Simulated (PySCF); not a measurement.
Cost against size for one kind of job: PBE0-D3(BJ)/def2-SVP geometry optimisation, gas phase, def2 core potentials past Kr in PySCF 2.14.0; work: geometry optimisation from a GFN2-xTB start. Hardware: x86-64 server, one thread, no GPU, shared host. Other jobs ran on the host; a repeat could differ by tens of per cent or more.

```
                                                    species (SMILES)  atoms  electrons  basis functions  SCF cycles  gradient evaluations  wall time
[O+]#[C-]->[Rh](<-[C-]#[O+])(<-[C-]#[O+])<-[C-]#[O+] (doublet state)      9        101              143          42                     5    1.7 min
                                                   CN[SiH]1C[SiH2]C1     17         64              147          44                     7       51 s
                                                 C=CC[Si@H](N)[SiH3]     17         64              147          96                    14    1.8 min
                                                  N[Si@H]1CCC[SiH2]1     17         64              147          56                     9    2.1 min
                                               CO[Si@H](N)[Se][SiH3]     15         92              155          99                    15    2.6 min
                                          C[Si](C)(Cl)[Si](Cl)(Cl)Cl     14        114              166          52                     8          ?
                           C[C@@H]1CCC[C@@H](C)N1[O] (doublet state)     23         71              196          72                     9    3.1 min
```

Question: Estimate the withheld figures.

Answer: `C[Si](C)(Cl)[Si](Cl)(Cl)Cl`: 3.0 min.

Cost: 7 timed runs behind this (PBE0-D3(BJ)/def2-SVP geometry optimisation; inputs of 9 to 23 atoms) took 51 s to 3.1 min of wall time each (median 2.1 min), on one thread (processor not recorded).
